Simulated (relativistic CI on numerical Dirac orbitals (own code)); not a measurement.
Method of calculation: Dirac-Coulomb-Breit CI, separate exchange-only KLI orbitals for each configuration, QED by a radiative potential, unscaled Slater integrals (own radial code, finite nucleus).

Configurations in the expansion (outside the closed core [Kr]): 4d10 4f14 5s2, 4d10 4f14 5s 5p, 4d10 4f14 5s 5d, 4d10 4f14 5s 5f, 4d10 4f14 5s 5g, 4d10 4f14 5p 5d, 4d10 4f13 5s2 5p, 4d10 4f14 5s 6s, 4d10 4f13 5s2 5d, 4d10 4f14 5p 5g, 4d10 4f14 5d 5f, 4d10 4f14 5s 6p, 4d10 4f13 5s2 5f, 4d10 4f14 5s 6d, 4d9 4f14 5s2 5p, 4d10 4f13 5s2 6s, 4d10 4f14 5s 6f, 4d10 4f14 5p2, 4d10 4f13 5p3, 4d10 4f14 5d2, 4d10 4f13 5p 5d2, 4d10 4f14 5f2, 4d10 4f13 5p 5f2, 4d10 4f14 5p 5f, 4d10 4f13 5p2 5f, 4d10 4f14 5g2, 4d10 4f13 5p 5g2, 4d10 4f14 5d 5g, 4d10 4f13 5p 5d 5g. Double excitations out of closed p, d and f shells are left out; levels of such configurations are missing from the list, as are those of other unlisted configurations, and high levels can miss mixing partners. These lack a partner that the ground configuration has and come out too high: 4d10 4f13 5s2 5d, 4d9 4f14 5s2 5p, 4d10 4f13 5s2 6s, 4d10 4f13 5s2 5f.

At this charge energies of transitions that change n are usually good to better than 1 %, and those within a shell (Δn = 0) to a few per cent.

Outline of the computed level scheme of Sg XLV. Lowest level of each configuration: 4d10 4f14 5s2 1S_0 at 0.000 eV; 4d10 4f14 5s 5p 3P°_0 at 88.890 eV; 4d10 4f14 5p2 3P_0 at 199.859 eV; 4d10 4f13 5s2 5p 3D_3 at 410.365 eV; 4d10 4f14 5s 5d 3D_1 at 435.407 eV; 4d10 4f14 5p 5d 3F°_2 at 530.439 eV; 4d10 4f14 5s 5f 3F°_2 at 655.546 eV; 4d10 4f14 5p 5f 3G_3 at 750.947 eV; 4d10 4f13 5s2 5d 3P°_2 at 756.029 eV.

Some strong electric-dipole decays among the lowest 45 levels: 4d10 4f14 5p 5d 3D°_1 → 4d10 4f14 5p2 3P_0 (4.2e+12 s⁻¹); 4d10 4f14 5p2 1S_0 → 4d10 4f14 5s 5p 1P°_1 (3.6e+12 s⁻¹); 4d10 4f13 5s2 5d 3H°_5 → 4d10 4f13 5s2 5p 3G_4 (3.4e+12 s⁻¹); 4d10 4f13 5s2 5d 3P°_2 → 4d10 4f13 5s2 5p 3D_3 (2.9e+12 s⁻¹); 4d10 4f14 5s 5p 1P°_1 → 4d10 4f14 5s2 1S_0 (2.7e+12 s⁻¹); 4d10 4f14 5p 5d 3F°_3 → 4d10 4f14 5p2 1D_2 (2.5e+12 s⁻¹); 4d10 4f13 5s2 5d 3F°_3 → 4d10 4f13 5s2 5p 3D_3 (2.5e+12 s⁻¹); 4d10 4f14 5s 5d 3D_2 → 4d10 4f14 5s 5p 3P°_1 (2.2e+12 s⁻¹).

LS names give the leading component of a level, which can be under half, so a name can repeat, a term be missing and a line seem to break the LS rules.

Time and hardware: the calculation behind this needed 8.2 s (wall time) on one thread of Arm Neoverse V1. The host was shared with other jobs.
